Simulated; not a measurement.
The same redistribution along the group C, Si, Ge, Sn.

Calculated with an electronic-structure code (gas phase, PBE0-D4/def2-TZVP geometries, no zero-point term in ΔE). CBS: MP2 limit from def2 TZ/QZ plus the TZ coupled-cluster correction, frozen cores. DFT in def2-TZVPP. def2 core potentials past Kr. For Br, Ge, In, Sn outer-core shells are correlated without core-valence functions, which leaves a few kJ/mol of doubt a bond. Scalar relativity is left out up to krypton. Each species was taken in one conformer, which may not be the lowest.

```json
{"reaction": "`FC(F)(F)F` + `[NH2][In]([F])[Br]` → `FC(F)(F)Br` + `[NH2][In]([F])[F]`", "PBE0-D4 (eV)": "1.38", "B2PLYP (eV)": "1.30", "CCSD(T)/def2-SVP (eV)": "1.66", "CCSD(T)/CBS(def2) (eV)": "1.31"}
{"reaction": "`F[Si](F)(F)F` + `[NH2][In]([F])[Br]` → `F[Si](F)(F)Br` + `[NH2][In]([F])[F]`", "PBE0-D4 (eV)": "1.45", "B2PLYP (eV)": "1.50", "CCSD(T)/def2-SVP (eV)": "1.44", "CCSD(T)/CBS(def2) (eV)": "1.51"}
{"reaction": "`[F][Ge]([F])([F])[F]` + `[NH2][In]([F])[Br]` → `[F][Ge]([F])([F])[Br]` + `[NH2][In]([F])[F]`", "PBE0-D4 (eV)": "0.62", "B2PLYP (eV)": "0.65", "CCSD(T)/def2-SVP (eV)": "0.74", "CCSD(T)/CBS(def2) (eV)": "0.65"}
{"reaction": "`[F][Sn]([F])([F])[F]` + `[NH2][In]([F])[Br]` → `[F][Sn]([F])([F])[Br]` + `[NH2][In]([F])[F]`", "PBE0-D4 (eV)": "0.20", "B2PLYP (eV)": "0.21", "CCSD(T)/def2-SVP (eV)": "0.21", "CCSD(T)/CBS(def2) (eV)": "0.21"}
```

Largest T1 diagnostic: 0.016, for `[NH2][In]([F])[F]`.

Wall-clock times of runs on species here (5 to 6 atoms): PBE0-D4/def2-TZVPP single point (10 runs), 0.8 to 4.7 s each; PBE0-D4/def2-TZVP vibrational analysis (10 runs), 7 s to 2.6 min each. They ran on 2 to 4 threads of various Arm Neoverse and Intel Xeon processors (where recorded). Some hosts were shared, so the times are rough. The program was a development build.
